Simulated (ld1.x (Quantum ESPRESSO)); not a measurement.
**neptunium (Np) TM: all-electron and pseudo phase curves**

| Quantity | Value |
| --- | --- |
| Element | neptunium (Np) |
| Generator | ld1.x (Quantum ESPRESSO) 7.5 |
| Type | norm-conserving Troullier–Martins (Kleinman–Bylander form) |
| Functional | BLYP |
| Relativity | scalar-relativistic |
| Frozen core | [Xe] 4f14 5d10 |
| Valence charge | 15 |
| Reference configuration | 5f4 6s2 6p6 6d1 7s1 7p1 |
| Partial waves | 6s (bound): rc 2.10 bohr; 6p (bound): rc 2.70 bohr; 5f (bound): rc 1.80 bohr; 6d (bound): rc 2.70 bohr |
| Local potential | the d channel |
| Core correction | none |

Occupied shells without a wave of their own: 7p, 7s. They enter only through the test configuration that unscreens the potential.

The phase is arctan(r·u′/u) with u = r·R(r), unwrapped; energies in Ry, scanned from -6 to 5 Ry. A pole is an energy at which the radial function vanishes at the test radius. The pseudo phase is shifted by a multiple of π to meet the all-electron one at the reference energy, and phase errors are pseudo minus all-electron; the curves can meet again beyond the range given. Levels narrower than the energy grid can be missing from the lists of poles.

Question: For each channel, where are the poles, and over which energies does the pseudopotential scatter like the atom?

Answer:

```csv
channel,radius (bohr),reference energy (Ry),"poles, all-electron","poles, pseudo",unbroken range about the reference energy with phases within 0.05 rad,phase error 1 Ry above the reference energy (rad)
s,2.96,-3.76,"-3.70, 2.54","-3.70, 1.24",below -1.1,-0.002
p,2.96,-1.85,"-1.60, 4.43","-1.60, 3.68",below 0.3,-0.005
d,2.96,-0.24,0.85,0.83,below 2.5,-0.003
f,2.96,-0.40,"-0.29, 4.01","-0.29, 4.73",below 1.0,+0.019
```

The potential misses its own reference levels by up to 0.9 eV.

Phases in the s channel:

| E (Ry) | all-electron | pseudo |
| --- | --- | --- |
| -6.00 | 1.413 | 1.413 |
| -5.74 | 1.408 | 1.408 |
| -5.48 | 1.402 | 1.402 |
| -5.22 | 1.395 | 1.395 |
| -4.96 | 1.386 | 1.386 |
| -4.70 | 1.375 | 1.375 |
| -4.44 | 1.358 | 1.357 |
| -4.18 | 1.325 | 1.324 |
| -3.92 | 1.154 | 1.152 |
| -3.66 | -1.625 | -1.625 |
| -3.40 | -1.723 | -1.724 |
| -3.14 | -1.755 | -1.756 |
| -2.88 | -1.777 | -1.779 |
| -2.62 | -1.797 | -1.800 |
| -2.36 | -1.819 | -1.823 |
| -2.10 | -1.843 | -1.849 |
| -1.84 | -1.873 | -1.882 |
| -1.58 | -1.911 | -1.926 |
| -1.32 | -1.961 | -1.989 |
| -1.06 | -2.034 | -2.087 |
| -0.80 | -2.145 | -2.261 |
| -0.54 | -2.337 | -2.624 |
| -0.28 | -2.697 | -3.347 |
| -0.02 | -3.303 | -4.019 |
| 0.24 | -3.877 | -4.342 |
| 0.50 | -4.202 | -4.504 |
| 0.76 | -4.377 | -4.600 |
| 1.02 | -4.481 | -4.667 |
| 1.28 | -4.551 | -4.720 |
| 1.54 | -4.600 | -4.766 |
| 1.80 | -4.638 | -4.813 |
| 2.06 | -4.668 | -4.867 |
| 2.32 | -4.693 | -4.936 |
| 2.58 | -4.715 | -5.044 |
| 2.84 | -4.736 | -5.254 |
| 3.10 | -4.755 | -5.806 |
| 3.36 | -4.773 | -6.834 |
| 3.62 | -4.792 | -7.347 |
| 3.88 | -4.811 | -7.543 |
| 4.14 | -4.833 | -7.641 |
| 4.40 | -4.857 | -7.701 |
| 4.66 | -4.886 | -7.742 |
| 4.92 | -4.922 | -7.772 |

Timing: the run behind this took 4.1 s on one thread (processor not recorded).
